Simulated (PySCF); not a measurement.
**C₆ coefficients of unlike pairs at UHF**

Calculated with PySCF 2.14 from the dipole response of each species, C₆(A,B) = (3/π) ∫ α_A(iu) α_B(iu) du, in atomic units, from isotropic polarisabilities. For ions this is the dispersion term alone; charge-induced terms of lower order in 1/R come first.

| species | configuration | basis | relativity | α (bohr³) | C₆ (like pair) |
| --- | --- | --- | --- | --- | --- |
| At³⁺ | [Xe] 4f14 5d10 6s2 6p2 (3P) | def2-QZVPP with one added diffuse shell each of s, p, d, f type with the def2 core potential (60 electrons) (8s7p5d5f1g) | core potential | 11.55 | 80.53 |
| Mg²⁺ | [Ne] (1S) | x2c-QZVPPall with one added diffuse shell each of s, p, d, f type (10s7p6d3f) | spin-free X2C | 0.4662 | 0.5503 |
| Tl³⁺ | [Xe] 4f14 5d10 (1S) | aug-cc-pVQZ-PP with one added diffuse shell each of s, p, d, f, g type with ECP60MDF (8s8p6d4f3g) | core potential | 4.779 | 25.25 |
| Cl²⁺ | [Ne] 3s2 3p3 (4S) | aug-cc-pVDZ-DK (5s4p2d) | spin-free X2C | 5.945 | 21.40 |

Question: Estimate C₆ for Tl³⁺ with Mg²⁺.

Answer: The integral gives 3.480. The combination rule 2 C_A C_B / (C_A α_B/α_A + C_B α_A/α_B) gives 3.429 and the geometric mean 3.728.

No spin-orbit coupling is included, so At³⁺, close to jj coupling, stand for model states.

The other pairs:

| pair | C₆ |
| --- | --- |
| Tl³⁺, At³⁺ | 43.75 |
| Cl²⁺, Tl³⁺ | 22.15 |
| Cl²⁺, At³⁺ | 41.29 |
| Cl²⁺, Mg²⁺ | 2.733 |
| Mg²⁺, At³⁺ | 5.630 |
